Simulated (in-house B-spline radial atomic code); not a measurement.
Ionisation energies with and without relativity, with size and susceptibility from the Dirac run. Dirac energy differences include first-order Breit, QED and recoil terms. NIST's values go from ground level to ground level; the uncertainty of those that are theory runs from under 0.1 % in few-electron ions to several per cent in heavy many-electron ones. Computed with a radial B-spline atomic code at the basis-set limit: non-relativistic Hartree-Fock and Dirac-Hartree-Fock, averages of the configuration (point nuclei without relativity, finite nuclei with it).

For ions that NIST doesn't list, the configuration is carried over from the isoelectronic series.

```
ion           configuration     configuration after  ionisation non-relativistic (eV)  ionisation Dirac Breit and QED (eV)  tabulated value (eV)  radius at density 0.001 (bohr)  diamagnetic susceptibility (10⁻⁶ cm³/mol)
  C            [He] 2s2 2p2            [He] 2s2 2p1                             9.999                                9.995              11.26029                           3.634                                    -11.123
  N            [He] 2s2 2p3            [He] 2s2 2p2                            12.210                               12.203              14.53413                           3.403                                    -9.9121
 Zn           [Ar] 3d10 4s2           [Ar] 3d10 4s1                             7.635                                7.786              9.394197                           4.313                                    -27.234
 Nb            [Kr] 4d4 5s1                [Kr] 4d4                             5.176                                5.420               6.75885                            4.82                                    -48.096
 Xe       [Kr] 4d10 5s2 5p6       [Kr] 4d10 5s2 5p5                            11.685                               11.668              12.12984                           4.414                                    -48.469
 Lu       [Xe] 4f14 5d1 6s2           [Xe] 4f14 6s2                             5.633                                4.356              5.425871                           5.158                                    -60.695
  W       [Xe] 4f14 5d4 6s2       [Xe] 4f14 5d4 6s1                             5.942                                6.895               7.86403                           4.863                                     -56.52
 Pb  [Xe] 4f14 5d10 6s2 6p2  [Xe] 4f14 5d10 6s2 6p1                             6.207                                6.155               7.41668                             4.8                                    -59.221
 Rn  [Xe] 4f14 5d10 6s2 6p6  [Xe] 4f14 5d10 6s2 6p5                            10.978                               11.139               10.7485                           4.578                                    -60.582
 Cf           [Rn] 5f10 7s2           [Rn] 5f10 7s1                             4.349                                5.193              6.281878                           5.193                                     -75.63
 Fm           [Rn] 5f12 7s2           [Rn] 5f12 7s1                             4.413                                5.328                   6.5                           5.132                                    -72.842
 Bh       [Rn] 5f14 6d5 7s2       [Rn] 5f14 6d4 7s2                            10.876                                7.173                   7.7                           4.751                                    -67.403
 Fl  [Rn] 5f14 6d10 7s2 7p2  [Rn] 5f14 6d10 7s2 7p1                             5.887                                6.228                     -                           4.819                                     -74.59
 Ts  [Rn] 5f14 6d10 7s2 7p5  [Rn] 5f14 6d10 7s2 7p4                             9.054                               10.089                     -                           4.912                                    -78.082
```

Cost: 56 timed runs behind this needed 0.03 to 3.8 s of wall time each (median 0.55 s), on one thread (processor not recorded).
